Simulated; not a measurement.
Cost and result up the ladder for Cu(py)(NCS) (C6H5CuN2S) (15 atoms). The state is a singlet with charge 0. Geometry: r2SCAN-D4/def2-SVP.

```xyz
15

Cu    0.439   -1.532    1.071
N     0.014   -0.043    0.033
C    -0.325   -0.180   -1.270
C    -0.649    0.907   -2.076
C    -0.626    2.192   -1.526
C    -0.276    2.336   -0.181
C     0.036    1.202    0.563
H    -0.332   -1.200   -1.664
H    -0.916    0.740   -3.122
H    -0.876    3.065   -2.135
H    -0.243    3.318    0.297
H     0.315    1.274    1.618
N     0.845   -2.960    2.062
C     1.115   -3.918    2.723
S     1.477   -5.202    3.607
```

The program on 4 threads of Arm Neoverse V1 on a shared host. Times are rough, and most runs start from the orbitals of an earlier one. No level here is sound enough to serve as a yardstick. Binding counts from free atoms at the same level (Cu doublet, N quartet, C triplet, H doublet, S triplet; other spins of the atoms weren't run), without zero-point energy or a counterpoise term.

LC-ωPBE has ω = 0.4 bohr⁻¹.

Run but left out: HF/STO-3G, PBE-QIDH/def2-TZVP, PBE-QIDH/def2-TZVPD (restricted singlet, unstable in another Hartree–Fock run and untested here); CCSD(T)/def2-SVP (restricted singlet, unstable towards broken spin symmetry).

```csv
level,functions,wall time,binding energy per atom (eV),remarks
PBE-D4/def2-SVP,186,3.9 s,5.08,–
PBE0-D4/def2-SVP,186,6.5 s,4.90,restricted SCF unstable in HF
PBE-D4/def2-TZVP (with forces),360,12 s,4.98,restricted SCF unstable in HF
LC-ωPBE/def2-TZVP,360,12 s,4.74,restricted SCF unstable in HF
PBE-D4/def2-TZVPD,435,17 s,4.98,restricted SCF unstable in HF
r2SCAN-D4/def2-TZVP,360,18 s,4.79,restricted SCF unstable in HF
PBE0-D4/def2-TZVP,360,21 s,4.81,restricted SCF unstable in HF
PBE0-D4/def2-TZVPD,435,29 s,4.81,restricted SCF unstable in HF
B97M-V/def2-TZVP,360,33 s,4.77,restricted SCF unstable in HF
```
